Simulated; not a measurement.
Values are calculated unless marked as measured or tabulated.
No58+, configuration [Kr] 4d8. Code: a radial shooting solver on a logarithmic mesh with Libxc functionals. Model: non-relativistic Kohn-Sham, LB94 model potential, spin-polarised, spherical densities, point nucleus; open shells are filled with parallel spins first (spin-orbit coupling, left out, can overturn this in heavy ions); relativity is left out, which matters for an element this heavy.

Normalised radial functions P(r) = r R(r), r in bohr:

| r | 4p up |
|---|---|
| 0.001831 | 0.0186 |
| 0.002064 | 0.0233 |
| 0.002327 | 0.0293 |
| 0.002624 | 0.0367 |
| 0.002958 | 0.0458 |
| 0.003336 | 0.0571 |
| 0.003761 | 0.0710 |
| 0.00424 | 0.0880 |
| 0.004781 | 0.1088 |
| 0.00539 | 0.1340 |
| 0.006078 | 0.1643 |
| 0.006853 | 0.2005 |
| 0.007726 | 0.2433 |
| 0.008642 | 0.2899 |
| 0.009744 | 0.3474 |
| 0.01099 | 0.4129 |
| 0.01239 | 0.4862 |
| 0.01397 | 0.5663 |
| 0.01575 | 0.6515 |
| 0.01775 | 0.7387 |
| 0.02002 | 0.8231 |
| 0.02257 | 0.8983 |
| 0.02545 | 0.9561 |
| 0.02869 | 0.9863 |
| 0.03235 | 0.9774 |
| 0.03648 | 0.9172 |
| 0.04113 | 0.7950 |
| 0.04637 | 0.6032 |
| 0.05228 | 0.3405 |
| 0.05848 | 0.0383 |
| 0.06593 | -0.3276 |
| 0.07434 | -0.7042 |
| 0.08382 | -1.0450 |
| 0.0945 | -1.2938 |
| 0.1066 | -1.3934 |
| 0.1201 | -1.2967 |
| 0.1355 | -0.9810 |
| 0.1527 | -0.4607 |
| 0.1722 | 0.2059 |
| 0.1942 | 0.9207 |
| 0.2189 | 1.5642 |
| 0.2468 | 2.0243 |
| 0.2783 | 2.2260 |
| 0.3138 | 2.1536 |
| 0.3538 | 1.8550 |
| 0.3957 | 1.4554 |
| 0.4461 | 1.0009 |
| 0.503 | 0.6067 |
| 0.5672 | 0.3207 |
| 0.6395 | 0.1457 |
| 0.721 | 0.0561 |
| 0.8129 | 0.0179 |
| 0.9166 | 0.0046 |

4p up: eigenvalue -4059.9 eV, 2 radial nodes at r = 0.0592, 0.166 bohr, <r> = 0.290 bohr, 90 % of the charge inside 0.412 bohr.

Cost: the run behind this took 0.13 s of wall time on one thread (processor not recorded).
